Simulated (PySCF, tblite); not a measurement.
Isomers of C4H8N2PSi (doublet state), one GFN2-xTB conformer each. Single-point energies are computed at B3LYP/pcH-1 (PySCF, gas phase, no added dispersion term), electronic only. GFN2-xTB treats the open shell by occupation alone, and not every SCF solution was tested for stability.

**Question.** Rank them by B3LYP/pcH-1 energy, lowest first (kJ/mol).
A. `[CH2:1]=[N:2][C:3]1=[CH:4][CH2:5][Si@:6]1([NH:7])[PH2:8]` (doublet state) with C1–N2–C3–C4 -147°, C5–Si6–N7–H -10°, C5–Si6–P8–H -145° and 123°
B. `[CH2:1]=[N:2][C:3]1=[C:4][CH2:5][Si@:6]1([NH2:7])[PH2:8]` (doublet state) with C1–N2–C3–C4 -33°, C5–Si6–N7–H 45° and -98°, C5–Si6–P8–H -58° and -151°
C. `[H]/[C:1]=[N:2]/[C:3]1=[CH:4][CH2:5][Si@@:6]1([NH2:7])[PH2:8]` (doublet state) with C1–N2–C3–C4 110°, C5–Si6–N7–H 165° and -48°, C5–Si6–P8–H 145° and 53°
D. `[CH2:1]=[N:2][C:3]1=[CH:4][CH2:5][Si@:6]1([NH2:7])[PH:8]` (doublet state) with C1–N2–C3–C4 142°, C5–Si6–N7–H 49° and -168°, C5–Si6–P8–H -18°

**Answer.** D (0.0), C (65.8), B (111.1), A (151.6).

GFN2-xTB itself gives, in the same order: 0.0, 79.2, 149.4, 39.4. Both levels put the same isomer lowest; measured from each level's own lowest isomer, the values differ by up to 112.2 kJ/mol (C=NC1=CC[Si@]1([NH])P: 39.4 against 151.6).

**Question.** What happens when harmonic zero-point energies from GFN2-xTB frequencies are added?

**Answer.** 
| SMILES | ZPE (kJ/mol) | electronic (kJ/mol) | with ZPE (kJ/mol) |
| --- | --- | --- | --- |
| C=NC1=CC[Si@]1(N)[PH] | 293.4 | 0.0 | 0.0 |
| [H]/[C]=N/C1=CC[Si@@]1(N)P | 284.9 | 65.8 | 57.3 |
| C=NC1=[C]C[Si@]1(N)P | 284.8 | 111.1 | 102.6 |
| C=NC1=CC[Si@]1([NH])P | 284.2 | 151.6 | 142.4 |

The zero-point energies span 9.2 kJ/mol. The order is unchanged.

Wall-clock times with 16 atoms in the input: PySCF (4 runs), 1.9 to 2.6 min each. They ran on one thread of Arm Neoverse V1 or Arm Neoverse V2. The hosts were shared with other jobs.
